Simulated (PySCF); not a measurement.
Ground-state electric properties of a mixed set of molecules.

All values: PBE0/def2-SVPD (PySCF) at GFN2-xTB geometries, gas phase, one conformer each. Core orbitals are frozen in the response; Δα² is half the sum of the squared differences of the principal polarisabilities. Dipoles and anisotropies that the point group forbids are given as zero.

(1) Rank by HOMO energy, highest first.
A. `C(C)CCC=O`
B. `C#C[Si@H]([SiH3])C#N`
C. `C(CC(OC=C)=O)#C`
D. `O=C(O)C#CC1CC1`
E. `Oc1ccc(O)cc1`

(2) Rank by dipole moment, highest first.
A. `[CH:1]#[C:2][CH2:3][C:4](=[O:5])[O:6][CH:7]=[CH2:8]` with C2–C3–C4–O5 1°, C3–C4–O6–C7 180°, C4–O6–C7–C8 180°
B. `[CH3:1][CH2:2][CH2:3][CH2:4][CH:5]=[O:6]` with C1–C2–C3–C4 180°, C2–C3–C4–C5 180°, C3–C4–C5–O6 0°
C. `[OH:1][c:2]1[cH:3][cH:4][c:5]([OH:6])[cH:7][cH:8]1` with H–O1–C2–C3 0°, C4–C5–O6–H 180°
D. `C#C[Si@H]([SiH3])C#N`
E. `C1=C[PH](C=C1)=O`
F. `[O:1]=[C:2]([OH:3])[C:4]#[C:5][CH:6]1[CH2:7][CH2:8]1` with O1–C2–O3–H 0°

Answers

(1) E (-6.05 eV), A (-7.45 eV), C (-7.62 eV), D (-7.80 eV), B (-8.57 eV).

(2) E (4.67 D), D (4.04 D), F (2.94 D), B (2.78 D), A (1.98 D), C (0.00 D).

All values together:

| SMILES | formula | μ (D) | HOMO (eV) | LUMO (eV) | α (Å³) | Δα (Å³) | electrons | α per electron (Å³) |
| --- | --- | --- | --- | --- | --- | --- | --- | --- |
| O=C(O)C#CC1CC1 | C6H6O2 | 2.94 | -7.80 | -1.18 | 11.90 | 8.97 | 58 | 0.205 |
| CCCCC=O | C5H10O | 2.78 | -7.45 | -0.66 | 9.59 | 2.99 | 48 | 0.200 |
| C#C[Si@H]([SiH3])C#N | C3H5NSi2 | 4.04 | -8.57 | -0.99 | 13.62 | 4.17 | 58 | 0.235 |
| C#CCC(=O)OC=C | C6H6O2 | 1.98 | -7.62 | -0.69 | 11.65 | 9.26 | 58 | 0.201 |
| O=[PH]1C=CC=C1 | C4H5OP | 4.67 | -7.47 | -2.37 | 9.88 | 4.08 | 52 | 0.190 |
| Oc1ccc(O)cc1 | C6H6O2 | 0.00 | -6.05 | -0.41 | 11.42 | 7.24 | 58 | 0.197 |

Conformers: `[O:1]=[C:2]([OH:3])[C:4]#[C:5][CH:6]1[CH2:7][CH2:8]1` with O1–C2–O3–H 0°; `[CH3:1][CH2:2][CH2:3][CH2:4][CH:5]=[O:6]` with C1–C2–C3–C4 180°, C2–C3–C4–C5 180°, C3–C4–C5–O6 0°; `[CH:1]#[C:2][CH2:3][C:4](=[O:5])[O:6][CH:7]=[CH2:8]` with C2–C3–C4–O5 1°, C3–C4–O6–C7 180°, C4–O6–C7–C8 180°; `[OH:1][c:2]1[cH:3][cH:4][c:5]([OH:6])[cH:7][cH:8]1` with H–O1–C2–C3 0°, C4–C5–O6–H 180°.

Question: How closely does the mean polarisability follow the number of electrons in this set?

Answer: The correlation coefficient is 0.83; α per electron runs from 0.190 to 0.235 Å³.

Timing: 6 timed runs behind this (TDDFT PBE0/def2-SVPD; inputs of 11 to 16 atoms) took 15 to 77 s of wall time each (median 32 s), on one thread of various AMD EPYC, Arm Neoverse and Intel Xeon processors (where recorded). Some hosts were shared, so the times are rough.
